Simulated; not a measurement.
All-electron atom: the cobalt ion Co4+ in [Ne] 3s2 3p5.5 3d5 4f0.5 (fractional occupations, a model configuration).

Calculated with a radial shooting solver on a logarithmic mesh with Libxc functionals: scalar-relativistic Kohn-Sham, r2SCAN, spin-polarised, spherical densities, finite nucleus; open shells are filled with parallel spins first; meta-GGA in the generalised Kohn-Sham scheme; Fermi nuclear charge, rms radius 3.7875 fm.

Energy parts (eV):
total: -37754.170
kinetic: 38248.717
electron-nucleus: -88864.761
Hartree: 14435.102
exchange-correlation: -1573.228

Orbitals (lengths in bohr, moments of r in powers of bohr; <r^-3> diverges for s and p1/2):
orbital,occ.,eigenvalue (eV),<r^-3>,<1/r>,<r^2>,<r>
1s up,1,-7691.343,-,27.03,0.004250,0.05620
1s down,1,-7690.979,-,27.03,0.004249,0.05620
2s up,1,-982.8710,-,5.825,0.07696,0.2553
2s down,1,-978.3960,-,5.843,0.07642,0.2544
2p up,3,-850.5210,548.6,5.701,0.06227,0.2251
2p down,3,-846.8747,551.8,5.717,0.06175,0.2243
3s up,1,-177.8678,-,1.884,0.6497,0.7523
3s down,1,-167.7418,-,1.858,0.6642,0.7604
3p up,3,-138.9372,74.99,1.756,0.7098,0.7800
3p down,2.5,-128.8647,72.14,1.728,0.7308,0.7909
3d up,5,-76.9653,7.826,1.497,0.8633,0.8404
3d down,0,-66.8370,7.523,1.464,0.9262,0.8669
4s up,0,-48.5563,-,0.6831,4.366,1.968
4p up,0,-39.3032,10.72,0.5997,5.532,2.213
4f up,0.5,-17.5661,0.05224,0.3123,15.01,3.660

The highest occupied level is 4f up at -17.566 eV. The configuration is held as typed, so some empty levels lie below it. The density falls to 0.001 e/bohr^3 at r = 3.56 bohr. The spin density at the nucleus is -1.007 e/bohr^3 (1s -0.487, 2s -4.429, 3s 3.909).

Run time: the calculation behind this took 0.2 s of wall time on one thread (processor not recorded).
